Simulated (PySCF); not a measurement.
The same groups moved round the core (benzothiophene ethynyl+boryl). Isolated molecules, 0 K electronic values unless said otherwise. One relaxed conformer stands for each flexible species; it need not be the lowest. Strings in code marks are SMILES.

The four lowest singlet excitations (Tamm–Dancoff). Calculation: PBE-D3(BJ)/def2-TZVP // PBE0-D3(BJ)/def2-SVP in PySCF 2.14.0. Excitations are Tamm–Dancoff values on a coarser integration grid. The basis has no diffuse functions, so Rydberg states are missing or too high.

```tsv
state	energy (eV)	wavelength (nm)	oscillator strength
S1	3.19	389	0.042
S2	3.89	319	0.028
S3	3.96	313	0.006
S4	4.10	302	0.000
```

Problem. Name which member gives these states.
A) `Bc1cc2cccc(C#C)c2s1`
B) `Bc1c(C#C)sc2ccccc12`
C) `Bc1cc(C#C)c2sccc2c1`
D) `Bc1cc2c(C#C)cccc2s1`

Solution. C, `Bc1cc(C#C)c2sccc2c1`
